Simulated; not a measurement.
The same group exchange along the group O, S, Se.

Gas-phase electronic energies from the program, PBE0-D4/def2-TZVP geometries. CCSD(T)/CBS is the MP2 limit (def2-TZVPP, def2-QZVPP) plus CCSD(T) − MP2 in def2-TZVPP, frozen cores. This one scheme is used for every species. DFT in def2-TZVPP. For Se outer-core shells are correlated without core-valence functions, which leaves a few kJ/mol of doubt a bond. Scalar relativity is left out up to krypton. Each species was taken in one conformer, which may not be the lowest.

| reaction | ωB97M-V (kJ/mol) | PBE0-D4 (kJ/mol) | B2PLYP (kJ/mol) | CCSD/CBS(def2) (kJ/mol) | CCSD(T)/CBS(def2) (kJ/mol) |
| --- | --- | --- | --- | --- | --- |
| `N=C(O)[SiH3]` + CH₄ → `CC(=N)O` + SiH₄ | 9 | 8 | 10 | 8 | 11 |
| `N=C([SiH3])S` + CH₄ → `CC(=N)S` + SiH₄ | 14 | 14 | 15 | 14 | 16 |
| `N=C([SiH3])[SeH]` + CH₄ → `CC(=N)[SeH]` + SiH₄ | 14 | 13 | 13 | 14 | 15 |

Largest T1 diagnostic: 0.014, for `N=C(O)[SiH3]`.

Wall-clock times of runs on species here: PBE0-D4/def2-TZVP vibrational analysis (7 runs), 1.7 s to 2.1 min each. They ran on 2 to 4 threads of various AMD EPYC, Arm Neoverse and Intel Xeon processors (where recorded). Some shared hosts; development build.
